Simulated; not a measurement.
A geometry optimisation was started from the structure below. C2H4OSi (intended: SMILES OC1=C[SiH2]1), H5 moved onto C2.

```xyz
8

O      1.9234    -1.0949     0.1736
C      0.7466    -0.3590     0.1805
C      0.0879     0.8992     0.4671
Si    -0.9440    -0.3310    -0.1534
H      1.0819     0.0640    -0.8008
H      0.1723     1.9163     0.8240
H     -1.2854    -0.1380    -1.5705
H     -1.7828    -0.9565     0.8796
```
Charge 0, spin multiplicity 1.

Level of theory: PBE0/def2-TZVP, restricted as run.

After 24 energy evaluations the energy has fallen by 97.4 kcal/mol and it rearranges, SMILES O=C1C[SiH2]1. Against the start: No longer counted as bonds: C2–H5 (1.12 → 2.18 Å). Newly counted as bonds: C3–H5 (1.81 → 1.09 Å). The end point (C1): minimum.

Final geometry:
```xyz
8

O      1.8876    -1.1191     0.5972
C      0.8899    -0.5849     0.2281
C      0.3892     0.8197     0.0506
Si    -0.9432    -0.5060    -0.1953
H      0.7302     1.2841    -0.8769
H      0.4677     1.4928     0.9032
H     -1.4645    -0.6749    -1.5712
H     -1.9570    -0.7117     0.8644
```

Another start of this set ends 33.0 kcal/mol lower at this level (C#C[SiH2]O; Cs). Bonds are judged by distance (1.2 times the sum of covalent radii, 1.32 for bridging hydrogen, 1.5 where pieces are held stiffly; atoms across a flat four-ring of two O, N, S or halogen bridges, and doubly bridged s-block atoms, are not joined).
